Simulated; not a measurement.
Exchange energies: the exact (Fock) value of the Kohn-Sham orbitals and density-functional approximations, as 100 (|E| - |E exact|)/|E exact|, negative where the magnitude is too small. Species: Be3+ 1s1; Zn29+ 1s1; As [Ar] 3d10 4s2 4p3. Calculated with a radial shooting solver on a logarithmic mesh with Libxc functionals: non-relativistic Kohn-Sham, LDA (Slater exchange, Perdew-Wang correlation), spin-polarised, spherical densities, point nucleus. Every spin shell is full or empty, so the densities are truly spherical. Functionals are evaluated on that one density, not self-consistently.

functional           Be3+     Zn29+        As
exact (hartree)  -1.23360  -9.35767  -81.3170
LDA                -14.19    -14.22     -5.59
PBE                 -2.01     -2.09     -0.28
PBEsol              -6.27     -6.33     -2.46
revPBE              -0.54     -0.62     -0.08
PW91                -1.71     -1.79     +0.16
WC                  -3.97     -4.04     -0.87
AM05               -10.98    -11.01     -5.11
EV93                +3.80     +3.70     +0.21
APBE                -0.47     -0.55     +0.59
TPSS                +0.04     +0.01     +0.06
revTPSS             +0.03     0.00     -0.66
MS2                 +0.06     +0.01     -0.29
Tao-Mo              +0.06     +0.01     -0.51
TASK                +0.04     +0.01     -2.43

Timing: 3 timed runs behind this took 0.04 to 0.18 s of wall time each, on one thread (processor not recorded).
